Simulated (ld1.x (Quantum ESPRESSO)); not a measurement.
germanium (Ge): excitation energies, all-electron against ultrasoft

```
Element                 : Ge
Generator               : ld1.x (Quantum ESPRESSO) 7.5
Type                    : ultrasoft
Functional              : PBEsol
Relativity              : scalar-relativistic
Frozen core             : [Ar]
Valence charge          : 14
Reference configuration : 3d10 4s2 4p2
Partial waves           : 4s (bound): rcut 1.80, rcutus 2.05 bohr; 4s channel at -0.35 Ry: rcut 1.80, rcutus 2.05 bohr; 4p (bound): rcut 1.75, rcutus 2.30 bohr; 4p channel at 4.9 Ry: rcut 1.75, rcutus 2.30 bohr; 3d (bound): rcut 1.30, rcutus 1.40 bohr; 3d channel at -1.05 Ry: rcut 1.30, rcutus 1.40 bohr
Local potential         : all-electron potential smoothed inside 2.10 bohr (lloc = -1)
Core correction         : Bessel-smoothed model core inside 0.80 bohr
Augmentation charge     : built from norm-conserving waves at rcut, not smoothed further
```

Energies are relative to the spin-unpolarised reference configuration 3d10 4s2 4p2; without spin polarisation the order of configurations can differ from experiment. Not all tests gave a result: 1 of 7 tests not solved or not reliable. Left out of the table: 3d9 4s2 4p2 (solver errors, printed error -1917 eV). The frozen-core shift is the all-electron ΔE with the core orbitals held at their reference shape minus the fully relaxed ΔE.

Its overlap operator is not positive definite in a basis up to 400 Ry (lowest eigenvalue d -0.0037), so the file is unfit for use: the generalised eigenproblem breaks down once the basis is large enough, and its test numbers describe a broken file.

| valence configuration | charge | ΔE all-electron (eV) | error AE − PS (meV) | frozen-core shift (meV) |
| --- | --- | --- | --- | --- |
| 3d10 4s2 4p1 | +1 | 7.453 | -7.1 | +0.8 |
| 3d10 4s2 4p0 | +2 | 22.902 | -8.3 | +2.9 |
| 3d10 4s1 4p0 | +3 | 57.690 | -50 | +11 |
| 3d10 4s1 4p3 | 0 | 7.981 | -9.2 | +0.8 |
| 3d10 4s2 4p2.3 | -0.3 | -0.883 | -0.3 | 0.0 |
| 3d10 4s1 4p2 | +1 | 16.183 | -33 | +1.8 |

Levels in the configuration 3d10 4s2 4p2.3:

```csv
level,all-electron (eV),pseudo (eV)
3d,-27.089,-27.081
4s,-9.659,-9.654
4p,-2.024,-2.022
```

A Bessel basis up to 400 Ry misses an occupied level by 0.14 Ry, so cutoffs and ghosts were not judged.

The calculation behind this needed 3.9 s of wall time on one thread (processor not recorded).
